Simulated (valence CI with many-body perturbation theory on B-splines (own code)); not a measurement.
## Lr⁷⁰⁺: what the settings do

Computed by configuration interaction combined with many-body perturbation theory (CI+MBPT): five valence electrons over a frozen Dirac-Fock core [Ar] 3d10, radial functions for each j: 6 s, 6 p, 5 d, 3 f, 1 g, with the one-electron correlation potential Σ1 (screened to all orders), the two-electron term Σ2, the three-electron term Σ3, Breit, model QED; selected single and double excitations, second order for the rest, scaled by the run's own slope (own B-spline code, finite nucleus).

The last digits are not significant, and no measured levels were compared; by estimate large intervals hold to a few tenths of a per cent, small ones and those within an open d or f shell to about a per cent. Among the levels kept, up to 430 cm⁻¹ of a level comes from second order outside the variational space, and about a tenth of that is noise between levels of different J, which matters for small intervals.

The reference run has the lowest level (4s^2 4p1/2^2 4p3/2) J=3/2 and an ionisation energy of 5252.05 eV. Its largest variational space holds 10000 state functions.

Levels are named by their leading jj configuration (3d3/2^4 stands for four electrons in 3d with j = 3/2), which in mixed levels can hold well under half, so a name can repeat and another be missing. Letters in brackets count levels of one name in rising energy.

Changed runs:
A. scale of Σ1 1 → 0; scale of Σ2 1 → 0; three-electron term on → off
B. scale of Σ1 1 → 0.9
C. factor on the speed of light 1 → 100; QED terms on → off
D. box radius (bohr) 1.6142 → 0.33 (bad on purpose)

Excitation energies of the reference run in cm⁻¹, and shifts in cm⁻¹:

```
                             Level  Reference       A      B
        (4s^2 4p1/2^2 4d3/2) J=3/2    2118330   +5863   +346
        (4s^2 4p1/2^2 4d5/2) J=5/2    3122160   +8475   +146
        (4s^2 4p1/2 4p3/2^2) J=3/2    4606460  -10774   -547
        (4s^2 4p1/2 4p3/2^2) J=5/2    4670670   -9861   -545
        (4s^2 4p1/2 4p3/2^2) J=1/2    4762100   -8693   -548
        (4s^2 4p1/2^2 4f5/2) J=5/2    5410990  +11583   +226
        (4s^2 4p1/2^2 4f7/2) J=7/2    5724830  +10004    +77
        (4s 4p1/2^2 4p3/2^2) J=5/2    6097230   -7917   -351
        (4s 4p1/2^2 4p3/2^2) J=1/2    6295800   -3996   -348
        (4s 4p1/2^2 4p3/2^2) J=3/2    6309730   -1769   -340
(4s^2 4p1/2 4p3/2 4d3/2) J=5/2 [a]    6707890   -5373   -201
(4s^2 4p1/2 4p3/2 4d3/2) J=3/2 [a]    6720960   -4413   -203
            Ionisation energy (eV)    5252.05   -1.95  -0.17
```

Run C ends with another lowest level, (4s^2 4p1/2 4p3/2^2) J=3/2, and an ionisation energy of 5118.98 eV.

Run D: It gave no result. The program said: "need at least one array to concatenate".

Time and hardware: 5 timed runs behind this (1 unconverged or failed) lasted 8.4 to 26 s of wall time each (median 25 s), on one thread of Intel Xeon 6975P-C (Granite Rapids). The hosts were shared, so the times are rough.
